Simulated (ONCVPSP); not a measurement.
## Pseudopotential generation for Bi (Z = 83): ONCV, PBE, scalar-relativistic.

```
Element                 : Bi (Z = 83)
Generator               : ONCVPSP 4.0.1
Type                    : optimised norm-conserving Vanderbilt (ONCV)
Functional              : PBE
Relativity              : scalar-relativistic
Frozen core             : [Xe] 4f14
Valence charge          : 15
Reference configuration : 5d10 6s2 6p2.75 (charge +0.25)
Partial waves           : 6s: rc 1.50 bohr, ncon 4, nbas 8, qcut 5.3 1/bohr, 2 projectors, debl 2.6 Ha; 6p: rc 2.55 bohr, ncon 4, nbas 8, qcut 3.9 1/bohr, 2 projectors, debl 2.1 Ha; 5d: rc 1.10 bohr, ncon 4, nbas 7, qcut 8.1 1/bohr, 2 projectors, debl 0.7 Ha
Local potential         : polynomial inside 0.85 bohr (lpopt 5, dvloc0 0 Ha)
Core correction         : Teter function fitted to the true core (icmod 2), fcfact 0.2
```

All-electron outer shells of the reference configuration (PBE, scalar-relativistic, ld1.x):

```
shell  level (eV)  outermost node (bohr)  outermost maximum (bohr)
   4f     -154.49                      –                      0.34
   5p      -97.75                   0.48                      0.86
   5d      -28.97                   0.51                      1.03
   6s      -16.27                   0.98                      1.86
   6p       -6.19                   1.14                      2.44
```

(1) Does this generation succeed?

Results:

(1) No. ONCVPSP 4.0.1 stopped with "optimize: ERROR ps0norm > uunorm, code will stop": the continuity conditions at rc already need more norm inside rc than the all-electron wave has, so norm conservation cannot be met. It happened in the s channel.

Cost: the ONCVPSP run behind this lasted 0.25 s of wall time on one thread (processor not recorded).
